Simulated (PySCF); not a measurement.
## ThO2: one run

ThO2 (singlet). PySCF 2.14.0, RKS B3LYP, Th Stuttgart RSC 1997 with ECP60, O def2-SVP; non-relativistic Hamiltonian with scalar-relativistic core potentials where named; density fitting; no spin-orbit coupling. Purpose: singlet excitations, Tamm-Dancoff B3LYP.

```python
mol = gto.M(atom='''
Th     0.02764     0.48842    -0.00000
O     -0.02698    -0.47660     1.62307
O     -0.02698    -0.47660    -1.62307''',
    basis={'Th': 'Stuttgart RSC 1997', 'O': 'def2-SVP'},
    ecp={'Th': 'Stuttgart RSC 1997'},
    charge=0, spin=0)
mf = dft.RKS(mol, xc='B3LYP')
mf.grids.atom_grid = (50, 194)  # f atoms: unpruned, at least (60, 302)
mf = mf.density_fit()  # fitting sets: Th AutoAux, O def2-universal-JKFIT
mf.conv_tol = 1e-08; mf.max_cycle = 55
mf.kernel(dm0)  # dm0: converged density of the relaxed state
td = mf.TDA(); td.nstates = 8; td.kernel()
```

Run from Python with OMP_NUM_THREADS=2; the lines above give its settings. Where DIIS fails, smearing, a level shift and second-order steps follow.
It took 29 s on 2 threads of Intel(R) Xeon(R) Platinum 8375C CPU @ 2.90GHz (Ice Lake), on a shared host, from an already converged density.

**Question.** Where do the frontier levels lie, over both spins?

**Answer.** HOMO -6.38 eV, LUMO -2.60 eV. 

**Question.** What are the Mulliken charges and spins?

**Answer.** 
```
atom  charge (e)  spin (e)
 Th1       0.939     0.000
  O2      -0.469     0.000
  O3      -0.469     0.000
```

**Question.** Which singlet excitations follow (Tamm-Dancoff, 8 states)?

**Answer.** 
```json
{"state": "1", "eV": "2.71", "oscillator strength": "0.0025"}
{"state": "2", "eV": "3.34", "oscillator strength": "0.0066"}
{"state": "3", "eV": "3.87", "oscillator strength": "0.0027"}
{"state": "4", "eV": "4.16", "oscillator strength": "0.0000"}
{"state": "5", "eV": "4.23", "oscillator strength": "0.0025"}
{"state": "6", "eV": "4.62", "oscillator strength": "0.0217"}
{"state": "7", "eV": "4.66", "oscillator strength": "0.0000"}
{"state": "8", "eV": "4.79", "oscillator strength": "0.0016"}
```
Functionals without range separation put charge-transfer states too low; the basis has no diffuse functions.

The geometry was relaxed with PBE0 (Th Stuttgart RSC 1997 with ECP60, O def2-SVP).
